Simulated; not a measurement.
Reactions of CH2F2GaN, SMILES `N=[CH][Ga]([F])[F]`.

Gas-phase electronic energies from the program, PBE0-D4/def2-TZVP geometries. CCSD(T)/CBS is the MP2 limit (def2-TZVPP, def2-QZVPP) plus CCSD(T) − MP2 in def2-TZVPP, frozen cores. This one scheme is used for every species, atoms too. For atomizations the MP2-based limit and the directly extrapolated one differ by several kJ/mol either way, and by 10 to 25 for some Ge, Se and Sn compounds, so smaller differences from it don't rank the levels. No spin–orbit coupling; open shells (•) take unrestricted orbitals. Spin–orbit coupling would lower the free atoms: a little for C, F; clearly for Ga. Bonds to Ga, Se are less sure, by a few kJ/mol each and by 10 to 20 or more in all where they break to atoms, as the def2 sets lack core-valence functions. Scalar relativity is left out up to krypton. One conformer a species, not always the lowest.

(1) Order these by ΔE at CCSD(T)/CBS, lowest first. (An estimate is asked.)
A. `N=[CH][Ga]([F])[F]` + `NBO` → `N=COBN` + `[F][GaH][F]`
B. `N=[CH][Ga]([F])[F]` + CH₃OH → `C[O][Ga]([F])[F]` + `C=N`
C. `N=[CH][Ga]([F])[F]` → C• + 2 F• + Ga• + 2 H• + N•
D. `N=[CH][Ga]([F])[F]` + `OCS` → `N=CSCO` + `[F][GaH][F]`
E. `N=[CH][Ga]([F])[F]` + SiH₄ → `N=[CH][Ga]([F])[SiH3]` + H–F
F. `N=[CH][Ga]([F])[F]` + H₂Se → `[F][Ga]([F])[SeH]` + `C=N`
G. `N=[CH][Ga]([F])[F]` + H–F → `[F][Ga]([F])[F]` + `C=N`

Largest T1 diagnostic: 0.015, for `N=[CH][Ga]([F])[F]`.

Results:

(1) F (-27.2 kcal/mol), G (-16.1 kcal/mol), B (-12.9 kcal/mol), D (-5.3 kcal/mol), A (-0.4 kcal/mol), E (+14.2 kcal/mol), C (+619.5 kcal/mol).

Wall times of runs on species here (2 to 10 atoms): PBE0-D4/def2-TZVPP single point (15 runs), 0.15 to 7 s each; PBE0-D4/def2-TZVP vibrational analysis (14 runs), 1.2 s to 5.2 min each. They ran on 2 to 4 threads of various AMD EPYC, Arm Neoverse and Intel Xeon processors (where recorded). Some hosts were shared, so the times are rough. The program was a development build.
